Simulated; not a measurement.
Results of a calculation; reference values are marked as such.
All-electron atom: No90+ in [Ne] 3s2. Level of theory: scalar-relativistic Kohn-Sham, r2SCAN, spin-polarised, spherical densities, finite nucleus; meta-GGA in the generalised Kohn-Sham scheme; Fermi nuclear charge, rms radius 5.9 fm (estimated from 0.836 A^(1/3) + 0.57 fm) (a radial shooting solver on a logarithmic mesh with Libxc functionals).

Normalised radial functions P(r) = r R(r), r in bohr:

```
   r/bohr * 1s (the largest magnitude, 8.08, reaches the edge; | marks zero)
0.0004929 |                 *
0.0006069 |                   *
0.0007532 |                      *
0.0009274 |                         *
 0.001151 |                             *
 0.001417 |                                *
 0.001745 |                                    *
 0.002165 |                                        *
 0.002666 |                                            *
 0.003283 |                                               *
 0.004074 |                                                  *
 0.005016 |                                                     *
 0.006225 |                                                      *
 0.007665 |                                                      *
 0.009437 |                                                    *
  0.01171 |                                               *
  0.01442 |                                         *
  0.01775 |                                  *
  0.02204 |                         *
  0.02713 |                 *
  0.03367 |          *
  0.04146 |     *
  0.05104 | *
  0.06335 |*
  0.07799 *
   0.0968 *
   0.1192 *
   0.1467 *
   0.1821 *
   0.2242 *
   0.2761 *
   0.3426 *
```

1s: eigenvalue -159811 eV, 0 radial nodes, <r> = 0.0116 bohr, 90 % of the charge inside 0.0218 bohr.

Run time: the calculation behind this took 0.1 s of wall time on one thread (processor not recorded).
